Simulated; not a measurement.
Calculated with an electronic-structure code (gas phase, PBE0-D4/def2-TZVP geometries, no zero-point term in ΔE). CCSD(T)/CBS adds triple-zeta CCSD(T) − MP2 to the extrapolated MP2 energy (def2 sets, frozen cores). Functionals use def2-TZVPP. For Ga outer-core shells are correlated without core-valence functions, which leaves a few kJ/mol of doubt a bond. Scalar relativity is left out up to krypton. Each species was taken in one conformer, which may not be the lowest.

`[NH2][Al]([SiH3])[CH2][SiH3]` + `[OH][GaH2]` → `[SiH3][O][GaH2]` + `[NH2][AlH][CH2][SiH3]`  (cleavage of the Si–Al bond)

CCSD(T)/CBS gives -90.8 kJ/mol.

(1) Another level gave -63.8 kJ/mol. Which?
A. PBE/def2-TZVPP
B. ωB97X-V/def2-TZVPP
C. MP2/def2-TZVPP
D. r2SCAN-D4/def2-TZVPP

Largest T1 diagnostic among the species: 0.015.

Results:

(1) A. PBE -63.8, ωB97X-V -91.0, r2SCAN-D4 -84.9, MP2/def2-TZVPP -99.8 kJ/mol.

From PBE to PBE0 (25 % exact exchange), in def2-TZVPP and without D4, ΔE moves by −10.5 kJ/mol. In def2-TZVPP, CCSD(T) changes the Hartree–Fock value by +32.1 kJ/mol (the triples alone add +4.3 kJ/mol) and MP2 changes it by +23.3 kJ/mol.

CCSD(T)/CBS has its own doubt, a few kJ/mol and more with outer-core shells, so smaller differences from it don't rank the levels.

Wall-clock times of runs on species here: PBE0-D4/def2-TZVP relaxation (4 runs), 13 s to 1.9 min each. They ran on 2 to 4 threads of various AMD EPYC and Arm Neoverse processors (where recorded), plus one NVIDIA H100 GPU for one of the runs. Some shared hosts and GPUs; development build.
